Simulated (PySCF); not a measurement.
Isomers of C5H5F3O, mass 138.029 u with the commonest isotopes. Method used: CAM-B3LYP/def2-SVPD in PySCF (dipole) on a GFN2-xTB geometry, gas phase. One conformer each, none proved a minimum here; rigid rotors.

Question: Order these by dipole moment, largest first.
A. `[CH2:1]=[CH:2][C:3]([O:4][CH2:5][F:6])=[C:7]([F:8])[F:9]` with C1–C2–C3–O4 1°, C2–C3–O4–C5 -172°, C3–O4–C5–F6 65°
B. `[F:1][CH:2]([F:3])[C@@H:4]1[CH:5]=[CH:6][C@@H:7]([F:8])[O:9]1` with F1–C2–C4–C5 -76°
C. `[CH3:1][C@:2]1([C:3]([F:4])=[C:5]([F:6])[F:7])[CH2:8][O:9]1` with C1–C2–C3–F4 -60°
D. `[CH3:1]/[CH:2]=[CH:3]\[C:4](=[O:5])[C:6]([F:7])([F:8])[F:9]` with C2–C3–C4–O5 -7°
E. `[CH3:1][C:2](=[O:3])/[C:4]([F:5])=[CH:6]/[CH:7]([F:8])[F:9]` with C1–C2–C4–F5 0°, C4–C6–C7–F8 120°
F. `[CH3:1]/[C:2]([CH:3]=[O:4])=[CH:5]/[C:6]([F:7])([F:8])[F:9]` with C1–C2–C3–O4 0°

Answer: D (3.98 D), E (3.15 D), F (2.70 D), C (2.38 D), A (1.94 D), B (1.00 D).

Question: Order these by rotational constant A, largest first.
A. `[F:1][CH:2]([F:3])[C@@H:4]1[CH:5]=[CH:6][C@@H:7]([F:8])[O:9]1` with F1–C2–C4–C5 -76°
B. `[CH2:1]=[CH:2][C:3]([O:4][CH2:5][F:6])=[C:7]([F:8])[F:9]` with C1–C2–C3–O4 1°, C2–C3–O4–C5 -172°, C3–O4–C5–F6 65°
C. `[CH3:1][C@:2]1([C:3]([F:4])=[C:5]([F:6])[F:7])[CH2:8][O:9]1` with C1–C2–C3–F4 -60°
D. `[CH3:1][C:2](=[O:3])/[C:4]([F:5])=[CH:6]/[CH:7]([F:8])[F:9]` with C1–C2–C4–F5 0°, C4–C6–C7–F8 120°
E. `[CH3:1]/[C:2]([CH:3]=[O:4])=[CH:5]/[C:6]([F:7])([F:8])[F:9]` with C1–C2–C3–O4 0°

Answer: A (3936 MHz), D (3307 MHz), E (2952 MHz), C (2499 MHz), B (1841 MHz).

Question: Order these by out-of-plane moment Σ m c² = (Ia + Ib − Ic)/2, largest first.
A. `[CH2:1]=[CH:2][C:3]([O:4][CH2:5][F:6])=[C:7]([F:8])[F:9]` with C1–C2–C3–O4 1°, C2–C3–O4–C5 -172°, C3–O4–C5–F6 65°
B. `[F:1][CH:2]([F:3])[C@@H:4]1[CH:5]=[CH:6][C@@H:7]([F:8])[O:9]1` with F1–C2–C4–C5 -76°
C. `[CH3:1]/[C:2]([CH:3]=[O:4])=[CH:5]/[C:6]([F:7])([F:8])[F:9]` with C1–C2–C3–O4 0°
D. `[CH3:1][C:2](=[O:3])/[C:4]([F:5])=[CH:6]/[CH:7]([F:8])[F:9]` with C1–C2–C4–F5 0°, C4–C6–C7–F8 120°
E. `[CH3:1][C@:2]1([C:3]([F:4])=[C:5]([F:6])[F:7])[CH2:8][O:9]1` with C1–C2–C3–F4 -60°

Answer: B (57.52 u·Å²), E (50.61 u·Å²), D (46.14 u·Å²), C (45.52 u·Å²), A (20.40 u·Å²).

| SMILES | point group | Ia (u·Å²) | Ib (u·Å²) | Ic (u·Å²) | κ | μa (D) | μb (D) | μc (D) |
| --- | --- | --- | --- | --- | --- | --- | --- | --- |
| C[C@]1(C(F)=C(F)F)CO1 | C1 | 202.20 | 395.28 | 496.25 | -0.65 | 2.13 | 1.01 | 0.31 |
| FC(F)[C@@H]1C=C[C@@H](F)O1 | C1 | 128.39 | 514.52 | 527.86 | -0.98 | 0.21 | 0.98 | 0.06 |
| CC(=O)/C(F)=C/C(F)F | Cs | 152.84 | 629.31 | 689.86 | -0.95 | 2.07 | 2.38 | 0.05 |
| C/C=C\C(=O)C(F)(F)F | C1 | 153.00 | 509.89 | 570.87 | -0.91 | 3.34 | 2.16 | 0.05 |
| C=CC(OCF)=C(F)F | C1 | 274.45 | 330.16 | 563.81 | 0.34 | 0.50 | 1.23 | 1.42 |
| C/C(C=O)=C/C(F)(F)F | Cs | 171.20 | 495.97 | 576.14 | -0.86 | 0.02 | 2.70 | 0.01 |

Cost: 6 timed runs behind this (TDDFT CAM-B3LYP/def2-SVPD; inputs of 14 atoms) took 46 s to 1.8 min of wall time each (median 78 s), on one thread of Arm Neoverse N1 or Arm Neoverse V2 (where recorded). Some hosts were shared, so the times are rough.
